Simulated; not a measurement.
Reactions of `[F][AlH][O][SiH3]`.

Calculated with an electronic-structure code (gas phase, PBE0-D4/def2-TZVP geometries, no zero-point term in ΔE). CCSD(T)/CBS adds triple-zeta CCSD(T) − MP2 to the extrapolated MP2 energy (def2 sets, frozen cores). This one scheme is used for every species. Functionals use def2-TZVPP. def2 core potentials past Kr. For Br, Sb, Sn outer-core shells are correlated without core-valence functions, which leaves a few kJ/mol of doubt a bond. Scalar relativity is left out up to krypton. Each species was taken in one conformer, which may not be the lowest.

```json
{"reaction": "`[F][AlH][O][SiH3]` + `N[SiH2]C(F)[SiH3]` → `[F][AlH][CH](F)[SiH3]` + `N[SiH2]O[SiH3]`", "CCSD(T)/CBS(def2) (eV)": "0.44"}
{"reaction": "`[F][AlH][O][SiH3]` + `N[SiH2][SbH][OH]` → `[OH][Al]([F])[O][SiH3]` + `N[SiH2][SbH2]`", "CCSD(T)/CBS(def2) (eV)": "-1.45"}
{"reaction": "`[F][AlH][O][SiH3]` + `OB(F)Br` → `[F][AlH][F]` + `OB(Br)O[SiH3]`", "CCSD(T)/CBS(def2) (eV)": "?"}
{"reaction": "`[F][AlH][O][SiH3]` + `[SiH3]N[SiH](Cl)Cl` → `[F][AlH][NH][SiH3]` + `[SiH3]O[SiH](Cl)Cl`", "CCSD(T)/CBS(def2) (eV)": "0.06"}
{"reaction": "`[F][AlH][O][SiH3]` + `C[SiH3]` → `C[SiH2][AlH][O][SiH3]` + H–F", "CCSD(T)/CBS(def2) (eV)": "?"}
{"reaction": "`[F][AlH][O][SiH3]` + BH₃ → `[BH2][AlH][O][SiH3]` + H–F", "CCSD(T)/CBS(def2) (eV)": "2.25"}
{"reaction": "`[F][AlH][O][SiH3]` + `C=[CH][SnH2][CH3]` → `[CH3][AlH][O][SiH3]` + `C=[CH][SnH2][F]`", "CCSD(T)/CBS(def2) (eV)": "1.21"}
{"reaction": "`[F][AlH][O][SiH3]` + `CC(C)CF` → `F[CH2][AlH][O][SiH3]` + `CC(C)F`", "CCSD(T)/CBS(def2) (eV)": "2.68"}
{"reaction": "`[F][AlH][O][SiH3]` + `NC1=C(O)C1` → `[NH2][Al]([F])[O][SiH3]` + `OC1=CC1`", "CCSD(T)/CBS(def2) (eV)": "-1.54"}
{"reaction": "`[F][AlH][O][SiH3]` + H–F → `[F][AlH][F]` + silanol", "CCSD(T)/CBS(def2) (eV)": "?"}
```

(1) Fill in the missing values. (Estimate.)

Largest T1 diagnostic: 0.014, for `N[SiH2][SbH][OH]`.

Results:

(1) Computed: `[F][AlH][O][SiH3]` + `OB(F)Br` → `[F][AlH][F]` + `OB(Br)O[SiH3]`: -0.22 eV; `[F][AlH][O][SiH3]` + `C[SiH3]` → `C[SiH2][AlH][O][SiH3]` + H–F: +1.98 eV; `[F][AlH][O][SiH3]` + H–F → `[F][AlH][F]` + silanol: -0.21 eV.

Wall-clock times of runs on species here (2 to 14 atoms): PBE0-D4/def2-TZVPP single point (28 runs), 0.15 to 6 s each on 2 to 4 threads; PBE0-D4/def2-TZVP relaxation (28 runs), 0.76 s to 2.2 min each on 2 to 4 threads, plus one NVIDIA H100 GPU for one of the runs; CCSD(T)/def2-TZVPP single point (28 runs), 0.25 s to 7.1 min each on 2 to 4 threads, plus one NVIDIA H100 GPU for 2 of the runs; PBE0-D4/def2-TZVP vibrational analysis (23 runs), 1.2 s to 3.6 min each on 2 to 4 threads, plus one NVIDIA H100 GPU for one of the runs. They ran on various AMD EPYC, Arm Neoverse and Intel Xeon processors (where recorded). Some hosts and some GPUs were shared, and the program was a development build.
